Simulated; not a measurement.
Consider the substitution at a C–C bond: `BNC[CH2][AlH2]` + `N=CO` → `O/C=N/[CH2][AlH2]` + `BNC`.

Program: an electronic-structure code. Geometries: PBE0-D4/def2-TZVP. ΔE: electronic, gas phase. CBS: MP2 limit from def2 TZ/QZ plus the TZ coupled-cluster correction, frozen cores. This one scheme is used for every species. Functionals use def2-TZVPP. One conformer a species, not always the lowest. Close contacts that the SMILES don't draw, and that count in the energies: Al···N 2.27 Å in `BNC[CH2][AlH2]`.

| level | ΔE (kJ/mol) |
| --- | --- |
| ωB97M-V | 56.9 |
| CCSD/CBS(def2) | 54.2 |

Q: What does CCSD(T)/CBS give? (Estimate.)

A: Computed: +55.8 kJ/mol. The listed levels differ from it by 1.1, -1.6 kJ/mol.

Largest T1 diagnostic among the species: 0.014.

In def2-TZVPP, CCSD(T) changes the Hartree–Fock value by +14.9 kJ/mol (the triples alone add +1.6 kJ/mol) and MP2 changes it by +16.8 kJ/mol. The D4 term adds +9.3 kJ/mol with B3LYP and +4.8 kJ/mol with PBE0; it sums over pairs of atoms, weighted by their polarisabilities, and B3LYP, whose exchange is more repulsive, gets the larger term. From PBE to PBE0 (25 % exact exchange), in def2-TZVPP and without D4, ΔE moves by +6.7 kJ/mol.

B3LYP here is the variant with VWN-RPA as its local correlation; programs differ in this.

CCSD(T)/CBS has its own doubt, a few kJ/mol and more with outer-core shells, so smaller differences from it don't rank the levels.

Wall-clock times of runs on species here (6 to 14 atoms): PBE0-D4/def2-TZVPP single point (4 runs), 0.85 to 3.6 s each; wB97M-V/def2-TZVPP single point (4 runs), 3 to 14 s each; PBE0-D4/def2-TZVP relaxation (4 runs), 4.7 to 30 s each; CCSD(T)/def2-TZVPP single point (4 runs), 8 s to 3.8 min each. They ran on 2 to 4 threads of Arm Neoverse V1 or Arm Neoverse V2. The hosts were shared, and the program was a development build.
